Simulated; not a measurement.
All-electron atom: Pu61+ in [Ar] 3d10 4s2 4p3. Method: Dirac Kohn-Sham, PBEsol, spin-unpolarised, spherical densities, finite nucleus; open shells fill j = l - 1/2 first; Fermi nuclear charge, rms radius 5.8948 fm; computed with a radial shooting solver on a logarithmic mesh with Libxc functionals.

Unscreened Slater integrals over Kohn-Sham orbitals (eV). Large and small components are both included.

integral,value
"F0(4p3/2,4p3/2)",81.825
"F2(4p3/2,4p3/2)",42.005
"F0(4p3/2,4p1/2)",85.227
"G2(4p3/2,4p1/2)",41.105
"F0(4p3/2,4s1/2)",84.419
"G1(4p3/2,4s1/2)",55.077
"F0(4p3/2,3d5/2)",103.55
"F2(4p3/2,3d5/2)",30.613
"G1(4p3/2,3d5/2)",9.7347
"G3(4p3/2,3d5/2)",9.9673
"F0(4p1/2,4p1/2)",89.389
"F0(4p1/2,4s1/2)",88.354
"G1(4p1/2,4s1/2)",57.974
"F0(4p1/2,3d5/2)",111.10
"G3(4p1/2,3d5/2)",11.438
"F0(4s1/2,4s1/2)",87.457
"F0(4s1/2,3d5/2)",108.77
"G2(4s1/2,3d5/2)",10.844
"F0(3d5/2,3d5/2)",185.05
"F2(3d5/2,3d5/2)",95.288
"F4(3d5/2,3d5/2)",61.546

Time and hardware: the run behind this took 3.7 s of wall time on one thread (processor not recorded).
